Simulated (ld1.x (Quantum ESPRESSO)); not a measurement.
## Pr: PAW pseudisation with PBE, scalar-relativistic reference atom.

praseodymium (Pr), PAW, made with ld1.x (Quantum ESPRESSO) 7.5 (PBE, scalar-relativistic). Core [Kr], reference 4d10 4f2 5s2 5p6 5d1 6s2 6p0. Waves: 5s (bound): rcut 1.95, rcutus 2.30 bohr; 6s (bound): rcut 1.95, rcutus 2.30 bohr; 5p (bound): rcut 2.35, rcutus 2.85 bohr; 6p (bound, empty): rcut 2.35, rcutus 2.85 bohr; 4d (bound): rcut 0.30, rcutus 0.35 bohr; 5d (bound): rcut 0.30, rcutus 0.35 bohr; 4f (bound): rcut 1.40, rcutus 1.70 bohr; 4f channel at 2.65 Ry: rcut 1.40, rcutus 1.70 bohr. Local part: all-electron potential smoothed inside 1.00 bohr (lloc = -1). Core correction: Bessel-smoothed model core inside 0.30 bohr. Augmentation charge: BESSEL, radius 0.30 bohr.

Task: Is a potential produced?

Result: No. ld1.x (Quantum ESPRESSO) 7.5 stopped with "new_paw_hamiltonian: negative rho": the spherical valence density built from the smooth waves and the augmentation charge turned negative at some radius.

The run behind this lasted 0.2 s of wall time on one thread (processor not recorded).
